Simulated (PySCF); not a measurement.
Choosing a molecule for a target property.

Each SMILES stands for a single optimised conformer of the isolated species, non-relativistic unless stated; the electronic structure was computed with PySCF and density fitting.

The conformers computed, where there is a choice (atom-mapped SMILES and torsion angles):
- `[CH3:1][O:2][CH2:3][C@@H:4]1[CH2:5][C@:6]1([SiH3:7])[CH:8]=[O:9]`: C1–O2–C3–C4 71°, O2–C3–C4–C5 -105°, C5–C6–C8–O9 152°
- `[CH3:1][Si@@H:2]1[CH2:3][Si@H:4]([CH2:5][SiH3:6])[C@H:7]1[F:8]`: C3–Si4–C5–Si6 -166°
- `[CH3:1][CH2:2][C@@H:3]1[CH2:4][C@@:5]1([SiH3:6])[O:7][CH:8]=[O:9]`: C1–C2–C3–C4 160°, C4–C5–O7–C8 -166°, C5–O7–C8–O9 2°
- `[CH3:1][C:2](=[O:3])[C@@H:4]1[CH2:5][C@H:6]1[O:7][CH2:8][SiH3:9]`: C1–C2–C4–C5 -153°, C5–C6–O7–C8 160°, C6–O7–C8–Si9 -177°
- `[CH2:1]=[CH:2][C@@:3]([CH:4]=[O:5])([CH2:6][SiH3:7])[O:8][CH3:9]`: C1–C2–C3–C4 82°, C2–C3–C4–O5 88°, C2–C3–C6–Si7 -74°, C2–C3–O8–C9 -69°
- `[CH3:1][CH2:2][CH2:3][C@H:4]([F:5])[SiH2:6][N:7]([CH3:8])[CH3:9]`: C1–C2–C3–C4 176°, C2–C3–C4–F5 -64°, C3–C4–Si6–N7 -166°, C4–Si6–N7–C8 166°
- `[CH3:1][CH2:2][O:3][C@@H:4]1[CH2:5][C@:6]1([SiH3:7])[CH:8]=[O:9]`: C1–C2–O3–C4 71°, C2–O3–C4–C5 -100°, C5–C6–C8–O9 150°

(1) Wanted: smallest rotational constant below 0.8 GHz (GFN2-xTB) and HOMO–LUMO gap above 7 eV (PBE0/pcSseg-1), at GFN2-xTB geometries. Which candidate meets both?
A. `C[Si@@H]1C[Si@H](C[SiH3])[C@H]1F`
B. `C=C[C@@](C=O)(C[SiH3])OC`
C. `C1[C@@H](COC)[C@]1(C=O)[SiH3]`
D. `CC(=O)[C@@H]1C[C@H]1OC[SiH3]`
E. `CC[C@@H]1C[C@@]1([SiH3])OC=O`

(2) Wanted: HOMO energy between -7.16 eV and -6.7 eV (PBE0/pcSseg-1) and dipole moment below 4 D (PBE0/pcSseg-1), at GFN2-xTB geometries. Which candidate meets both?
A. `CC(=O)[C@@H]1C[C@H]1OC[SiH3]`
B. `C[Si@@H]1C[Si@H](C[SiH3])[C@H]1F`
C. `CCO[C@@H]1C[C@]1([SiH3])C=O`
D. `COC[C@@H]1C[C@]1([SiH3])C=O`
E. `CC[C@@H]1C[C@@]1([SiH3])OC=O`
F. `CN(C)[SiH2][C@@H](F)CCC`

Answers

(1) A. Computed values:
```
                         species  smallest rotational constant  HOMO–LUMO gap
    CC(=O)[C@@H]1C[C@H]1OC[SiH3]                     0.526 GHz        6.77 eV
C[Si@@H]1C[Si@H](C[SiH3])[C@H]1F                     0.588 GHz        7.20 eV
   C1[C@@H](COC)[C@]1(C=O)[SiH3]                     0.645 GHz        6.63 eV
        C=C[C@@](C=O)(C[SiH3])OC                     0.896 GHz        6.22 eV
    CC[C@@H]1C[C@@]1([SiH3])OC=O                     0.959 GHz        7.69 eV
```

(2) A. Computed values:
```
                         species  HOMO energy  dipole moment
    CC[C@@H]1C[C@@]1([SiH3])OC=O     -7.82 eV         2.32 D
     COC[C@@H]1C[C@]1([SiH3])C=O     -7.49 eV         3.37 D
     CCO[C@@H]1C[C@]1([SiH3])C=O     -7.36 eV         4.39 D
C[Si@@H]1C[Si@H](C[SiH3])[C@H]1F     -7.22 eV         2.80 D
    CC(=O)[C@@H]1C[C@H]1OC[SiH3]     -7.11 eV         2.50 D
         CN(C)[SiH2][C@@H](F)CCC     -6.33 eV         1.26 D
```

Time and hardware: 7 timed runs behind this (PBE0/pcSseg-1 NMR shielding; inputs of 21 to 25 atoms) took 52 s to 1.7 min of wall time each (median 70 s), on one thread of Arm Neoverse N1 or Arm Neoverse V1. The hosts were shared with other jobs, which can slow a run.
